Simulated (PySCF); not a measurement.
**Finite-field polarisability of Se⁺ (selenium, charge +1)**

[Ar] 3d10 4s2 4p3, high-spin 4S determinant. All numbers are calculated (PySCF 2.14, a scalar-relativistic core potential, in aug-cc-pVTZ-PP with ECP10MDF). Frozen: 3s2 3p6 3d10. Energy changes in a uniform field (μhartree):

```csv
axis,F (au),HF,MP2,CCSD,CCSD(T)
x,0.0038,-102.230,-101.005,-100.948,-100.983
x,0.0076,-409.021,-404.128,-403.903,-404.042
```

Derive α along x at CCSD(T) from the two fields.

With ΔE = −αF²/2 − γF⁴/24, α = −(16 ΔE(F) − ΔE(2F))/(6F²) = 13.99 bohr³.

And the mean polarisability at each level?

HF 14.16, MP2 13.99, CCSD 13.98, CCSD(T) 13.99 bohr³.
